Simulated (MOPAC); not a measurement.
MOPAC input (PM3):

```
PM3 FORCE THERMO(298,298) PRECISE LET UHF MS=0.5 GEO-OK AUX(PRECISION=9) THREADS=1
F3Ge

Ge    0.18437353 1   -0.16041696 1   -0.01142078 1
F     0.81030618 1    1.41914090 1    0.01090240 1
F    -0.81846678 1   -0.35461760 1   -1.36931770 1
F    -0.71610975 1   -0.43436209 1    1.40327864 1
```

From the last part of the output:

```
     F    4   5.194096   0.367084   0.367085   5.620516

          HEAT OF FORMATION =    -202.173689 KCALS/MOLE

          ZERO POINT ENERGY       4.299 KCAL/MOL

           NORMAL COORDINATE ANALYSIS (Total motion = 1 Angstrom)

   Root No.       1         2         3         4         5         6

                 1 A1      1 E       1 E       2 A1      2 E       2 E

                 196.1     225.4     225.4     762.6     798.9     798.9

           1    0.0620   -0.0274   -0.0980   -0.0238   -0.1440    0.0413
           2    0.0878   -0.0853    0.0424   -0.0337    0.0636    0.1239
           3    0.1524    0.0603    0.0154   -0.0586    0.0220   -0.0882
           4    0.0444   -0.0245   -0.0877    0.3092    0.4203   -0.1204
           5   -0.1335    0.3568   -0.0298   -0.0061    0.0007    0.0075
           6   -0.2318   -0.1636    0.1670   -0.0106   -0.0036   -0.0034
           7   -0.1407    0.3026    0.1645   -0.1091    0.1015    0.1064
           8   -0.0027    0.0397    0.1273    0.2894   -0.2986   -0.2812
           9   -0.2318   -0.0630   -0.2250   -0.0106    0.0047   -0.0014
          10   -0.1407   -0.1733    0.2974   -0.1091    0.0286   -0.1436
          11   -0.1991   -0.0706   -0.2596   -0.1544    0.0549   -0.1998
          12   -0.1187   -0.0037   -0.0010    0.2450   -0.0851    0.3416

           MASS-WEIGHTED COORDINATE ANALYSIS (NORMAL COORDINATES)

   Root No.       1         2         3         4         5         6

                 1 A1      1 E       1 E       2 A1      2 E       2 E

                 196.1     225.4     225.4     762.6     798.9     798.9

           1    0.2039   -0.0909   -0.3336   -0.0841   -0.4529    0.1366
           2    0.2886   -0.2905    0.1422   -0.1190    0.2052    0.3921
           3    0.5011    0.2043    0.0538   -0.2066    0.0661   -0.2814
           4    0.0747   -0.0416   -0.1527    0.5582    0.6761   -0.2039
           5   -0.2246    0.6202   -0.0477   -0.0111    0.0013    0.0121
           6   -0.3899   -0.2861    0.2885   -0.0192   -0.0058   -0.0055
           7   -0.2366    0.5238    0.2896   -0.1969    0.1658    0.1713
           8   -0.0046    0.0674    0.2219    0.5224   -0.4873   -0.4523
           9   -0.3899   -0.1068   -0.3920   -0.0192    0.0076   -0.0023
          10   -0.2366   -0.3045    0.5152   -0.1969    0.0434   -0.2344
          11   -0.3349   -0.1197   -0.4522   -0.2787    0.0848   -0.3263
          12   -0.1997   -0.0065   -0.0017    0.4422   -0.1310    0.5579

          DESCRIPTION OF VIBRATIONS

 VIBRATION          1    1A1         ATOM PAIR     ENERGY CONTRIBUTION    RADIAL
 FREQUENCY           196.10         Ge1 -- F 3         +33.3% ( 75.6%)      1.6%
 TRANSITION DIPOLE   2.1875         Ge1 -- F 4         +33.3% ( 75.6%)      1.6%
 TRAVEL (Ang.)       0.1644         Ge1 -- F 2         +33.3% ( 75.6%)      1.6%
 REDUCED MASS       12.7248
 EFFECTIVE MASS     41.3716
 FORCE CONSTANT      0.2883

 VIBRATION          3    1E          ATOM PAIR     ENERGY CONTRIBUTION    RADIAL
 FREQUENCY           225.44         Ge1 -- F 4         +49.6% ( 86.2%)      0.2%
 TRANSITION DIPOLE   1.3713         Ge1 -- F 3         +33.2% ( 70.5%)      3.0%
 TRAVEL (Ang.)       0.2025         Ge1 -- F 2         +17.3% ( 50.9%)     26.4%
 REDUCED MASS        7.2954
 EFFECTIVE MASS     31.5443
 FORCE CONSTANT      0.2185

 VIBRATION          4    2A1         ATOM PAIR     ENERGY CONTRIBUTION    RADIAL
 FREQUENCY           762.56         Ge1 -- F 2         +33.3% ( 56.0%)     89.8%
 TRANSITION DIPOLE   0.8400         Ge1 -- F 3         +33.3% ( 56.0%)     89.8%
 TRAVEL (Ang.)       0.1230         Ge1 -- F 4         +33.3% ( 56.0%)     89.8%
 REDUCED MASS        5.8457
 EFFECTIVE MASS     21.4148
 FORCE CONSTANT      2.0028

 VIBRATION          6    2E          ATOM PAIR     ENERGY CONTRIBUTION    RADIAL
 FREQUENCY           798.87         Ge1 -- F 4         +58.1% ( 82.0%)     97.0%
 TRANSITION DIPOLE   3.3125         Ge1 -- F 3         +31.6% ( 60.5%)     82.3%
 TRAVEL (Ang.)       0.0923         Ge1 -- F 2         +10.3% ( 34.5%)     34.5%
 REDUCED MASS        9.9137
 EFFECTIVE MASS     29.2706
 FORCE CONSTANT      3.7277

      SYMMETRY NUMBER FOR POINT-GROUP C3v =  3

          SYSTEM IS A GROUND STATE

 F3Ge

          MOLECULE IS NOT LINEAR

          THERE ARE  6 GENUINE VIBRATIONS IN THIS SYSTEM
          THIS THERMODYNAMICS CALCULATION IS LIMITED TO
          MOLECULES WHICH HAVE NO INTERNAL ROTATIONS

                    CALCULATED THERMODYNAMIC PROPERTIES
                                          *
   TEMP. (K)   PARTITION FUNCTION   H.O.F.    ENTHALPY  HEAT CAPACITY ENTROPY
                                   KCAL/MOL   CAL/MOLE    CAL/K/MOL  CAL/K/MOL

 298.00  VIB.     0.3976D+01                  1164.8482     7.4670     6.6519
         ROT.     0.2567D+05                   888.2803     2.9808    23.1567
         INT.     0.1021D+06                  2053.1285    10.4478    29.8087
         TRA.     0.1426D+28                  1480.4672     4.9680    40.4883
         TOT.                     -202.174    3533.5957    15.4158    70.2970

   *: NOTE: HEATS OF FORMATION ARE RELATIVE TO THE
            ELEMENTS IN THEIR STANDARD STATE AT 298K
              (=  Standard Enthalpy of Formation).

            Hvib:  Zero-point energy is not included.
                   frequencies of less than zero cm-1 are not included.
            Hrot = (3/2)RT
            Htra = (3/2)RT + pV = (5/2)RT

            Heat capacity is Cp, not Cv

          For more information, see: HTTP://OpenMOPAC.net/Manual/thermochemistry.html

           FORCE CONSTANT IN CARTESIAN COORDINATES (Millidynes/A)

    ATOM   CHEMICAL       X               Y               Z
   NUMBER   SYMBOL  FORCE CONSTANT  FORCE CONSTANT  FORCE CONSTANT

      1      Ge        6.613618        6.063875        3.852803
      2       F        5.606758        0.243696        0.162455
      3       F        0.886508        4.963947        0.162455
      4       F        0.886511        1.491198        3.635201

 **********************
 *                    *
 * JOB ENDED NORMALLY *
 *                    *
 **********************

 == MOPAC DONE ==
```
